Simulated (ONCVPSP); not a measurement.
## Scattering properties, ONCV potential for Fe (Z = 26)

* Element: iron (Fe)
* Generator: ONCVPSP 4.0.1
* Type: optimised norm-conserving Vanderbilt (ONCV)
* Functional: revPBE
* Relativity: scalar-relativistic
* Frozen core: [Ar]
* Valence charge: 8
* Reference configuration: 3d6 4s1 (charge +1)
* Partial waves: 4s: rc 2.05 bohr, ncon 4, nbas 8, qcut 2.7 1/bohr, 1 projector; p scattering state at 0.07 Ha: rc 1.85 bohr, ncon 3, nbas 6, qcut 4.4 1/bohr, 3 projectors, debl 0.7 Ha; 3d: rc 0.95 bohr, ncon 3, nbas 7, qcut 9.2 1/bohr, 2 projectors, debl 1.5 Ha
* Local potential: polynomial inside 0.85 bohr (lpopt 5, dvloc0 1 Ha)
* Core correction: Teter function, fcfact 4, rcfact 1.25

The phase is arctan(r·R′/R) of the radial function R(r), unwrapped; energies in Ha, scanned from -2 to 5 Ha. A pole is an energy at which the radial function vanishes at the test radius. The pseudo phase is shifted by a multiple of π to meet the all-electron one at the reference energy, and phase errors are pseudo minus all-electron; the curves can meet again beyond the range given. Levels narrower than the energy grid can be missing from the lists of poles.

| channel | radius (bohr) | reference energy (Ha) | poles, all-electron | poles, pseudo | unbroken range about the reference energy with phases within 0.05 rad | phase error 1 Ha above the reference energy (rad) |
| --- | --- | --- | --- | --- | --- | --- |
| s | 2.08 | -0.45 | 1.66 | 1.12, 3.97 | below 0.8 | -0.032 |
| p | 1.88 | 0.07 | 3.32 | 3.32 | the whole range | -0.000 |
| d | 0.96 | -0.58 | 2.67 | 2.67 | the whole range | -0.000 |

Note: ghosts flagged at negative energy: s at -201.4 eV, p at -159.2 eV, p at -61.1 eV; no localised positive-energy state flagged. A true bound ghost makes a file unfit for plane-wave use.

Phases in the d channel:

```tsv
E (Ha)	all-electron	pseudo
-1.98	-0.139	-0.140
-1.80	-0.270	-0.271
-1.62	-0.400	-0.401
-1.44	-0.524	-0.525
-1.26	-0.639	-0.640
-1.08	-0.744	-0.745
-0.90	-0.839	-0.839
-0.72	-0.923	-0.923
-0.54	-0.997	-0.998
-0.36	-1.063	-1.063
-0.18	-1.121	-1.121
0.00	-1.173	-1.173
0.18	-1.219	-1.219
0.36	-1.260	-1.260
0.54	-1.297	-1.298
0.72	-1.331	-1.331
0.90	-1.362	-1.362
1.08	-1.390	-1.390
1.26	-1.416	-1.416
1.44	-1.440	-1.440
1.62	-1.462	-1.463
1.80	-1.484	-1.484
1.98	-1.503	-1.503
2.16	-1.522	-1.522
2.34	-1.540	-1.540
2.52	-1.557	-1.557
2.70	-1.574	-1.574
2.88	-1.589	-1.589
3.06	-1.605	-1.605
3.24	-1.620	-1.620
3.42	-1.635	-1.635
3.60	-1.650	-1.650
3.78	-1.664	-1.664
3.96	-1.679	-1.679
4.14	-1.693	-1.693
4.32	-1.708	-1.708
4.50	-1.723	-1.723
4.68	-1.738	-1.738
4.86	-1.753	-1.754
```

Time and hardware: the ONCVPSP run behind this needed 3.8 s (wall time) on one thread (processor not recorded). The command was `oncvpsp.x < Fe.dat > Fe.out`.
